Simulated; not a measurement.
Results of a calculation; reference values are marked as such.
Ra+, 87 electrons, occupied as [Rn] 6d1 (not the ground configuration). Code: a radial shooting solver on a logarithmic mesh with Libxc functionals. Model: scalar-relativistic Kohn-Sham, HCTH/407, spin-unpolarised, spherical densities, finite nucleus; Fermi nuclear charge, rms radius 5.7211 fm.

Normalised radial functions P(r) = r R(r), r in bohr:

```
   r/bohr * 5d, o 6d (the largest magnitude, 1.06, reaches the edge; | marks zero, & curves that meet)
0.0005707                             &
0.0009224                             &
 0.001491                             &
  0.00239                             &
 0.003862                             &
 0.006241                             &
  0.01009                             &
  0.01617                             o*
  0.02613                             o *
  0.04223                             |o   *
  0.06825                             | o       *
   0.1094                             | o       *
   0.1768                           *o|
   0.2858             *           o   |
   0.4618                             &
   0.7404                             |     o                    *
    1.197                             o                      *
    1.934                   o         |     *
    3.125               o             *
     5.01                    o        *
    8.096                          o  *
    13.08                             &
```

5d: eigenvalue -75.150 eV, 2 radial nodes at r = 0.166, 0.460 bohr, <r> = 0.991 bohr, 90 % of the charge inside 1.45 bohr. 6d: eigenvalue -5.735 eV, 3 radial nodes at r = 0.165, 0.448, 1.22 bohr, <r> = 3.78 bohr, 90 % of the charge inside 5.94 bohr.

The run behind this took 0.17 s on one thread of Arm Neoverse V2. The host was shared, so the time is rough.
